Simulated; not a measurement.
Coulomb parameter of the 5f shell of the neptunium ion Np+ in the model configuration [Rn] 5f2 6d1 7s1 7p2, as a second difference U = [E(n + 0.5) + E(n - 0.5) - 2 E(n)] / (0.5)^2 with all orbitals relaxed. "Bare": the charge of the atom changes with n. "Screened": the 7p shell takes up the change at fixed total charge, which measures U(5f,5f) + U(7p,7p) - 2 U(5f,7p). All-electron calculation, scalar-relativistic Kohn-Sham, BLYP, spin-unpolarised, spherical densities, finite nucleus; Fermi nuclear charge, rms radius 5.7436 fm. Program: a radial shooting solver on a logarithmic mesh with Libxc functionals.

case                      configuration  E - E(n) (eV)
start              [Rn] 5f2 6d1 7s1 7p2          0.000
bare +0.5        [Rn] 5f2.5 6d1 7s1 7p2         -9.963
bare -0.5        [Rn] 5f1.5 6d1 7s1 7p2         13.150
screened +0.5  [Rn] 5f2.5 6d1 7s1 7p1.5         -6.961
screened -0.5  [Rn] 5f1.5 6d1 7s1 7p2.5          8.394

U(bare) = 12.751 eV, U(screened by 7p) = 5.733 eV, against the Slater integral F0(5f,5f) = 19.764 eV with frozen orbitals.

Timing: 5 timed runs behind this took 0.2 to 0.21 s of wall time each (median 0.2 s), on one thread (processor not recorded).
